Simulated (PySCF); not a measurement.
CCl₃, charge -1, singlet, at a GFN2-xTB geometry. Base run: HF/def2-SV(P) run with PySCF.

Here is a job for PySCF.
```python
from pyscf import gto, scf

mol = gto.M(
    atom='''
C    -0.011093   -0.010052    0.658198
Cl    0.000761    1.668324   -0.051984
Cl    1.445327   -0.832289   -0.065826
Cl   -1.442173   -0.832488   -0.114495
''',
    basis='def2-sv(p)',
    charge=-1,
    spin=0,
    verbose=4,
)

mf = scf.RHF(mol)
mf.kernel()
mo_i, mo_e, stable_i, stable_e = mf.stability(internal=True, external=True, return_status=True, nroots=6, tol=1e-6)
print('internally stable:', stable_i, ' externally stable:', stable_e)
if not stable_e:
    umf = mf.to_uhf() if not hasattr(mf, 'xc') else mf.to_uks()
    umf.scf_summary = {}
    umf.kernel(umf.make_rdm1(mo_e, umf.mo_occ))
mf.analyze()
```

The bond that is stretched is that between atoms 3 and 1. A test that says stable can miss a lower solution.

The base run was repeated with changes; each row names its change, and settings that it needs were set with it.

```json
[
 {"change": "base", "ΔE vs base (eV)": "0.00", "<S^2>": "0.000", "E after following the instability (Eh)": "-", "<S^2> there": "-", "HOMO-LUMO gap (eV)": "13.40", "stability test says": "stable"},
 {"change": "bond × 1.25", "ΔE vs base (eV)": "0.30", "<S^2>": "0.000", "E after following the instability (Eh)": "-1415.83336", "<S^2> there": "0.23", "HOMO-LUMO gap (eV)": "11.60", "stability test says": "external instability"},
 {"change": "bond × 1.5", "ΔE vs base (eV)": "0.77", "<S^2>": "0.000", "E after following the instability (Eh)": "-1415.82015", "<S^2> there": "0.44", "HOMO-LUMO gap (eV)": "9.91", "stability test says": "external instability"},
 {"change": "bond × 1.8", "ΔE vs base (eV)": "1.16", "<S^2>": "0.000", "E after following the instability (Eh)": "-1415.80754", "<S^2> there": "0.48", "HOMO-LUMO gap (eV)": "8.09", "stability test says": "external instability"},
 {"change": "bond × 2.2", "ΔE vs base (eV)": "1.46", "<S^2>": "0.000", "E after following the instability (Eh)": "-1415.79761", "<S^2> there": "0.51", "HOMO-LUMO gap (eV)": "6.54", "stability test says": "external instability"},
 {"change": "bond × 3.0", "ΔE vs base (eV)": "1.61", "<S^2>": "0.000", "E after following the instability (Eh)": "-1415.79218", "<S^2> there": "0.52", "HOMO-LUMO gap (eV)": "5.31", "stability test says": "external instability"}
]
```

Where a bond breaks into two radicals, a solution with restricted orbitals usually stops being the lowest and lies too high; an unrestricted one lies lower at the price of spin contamination, which <S^2> shows.
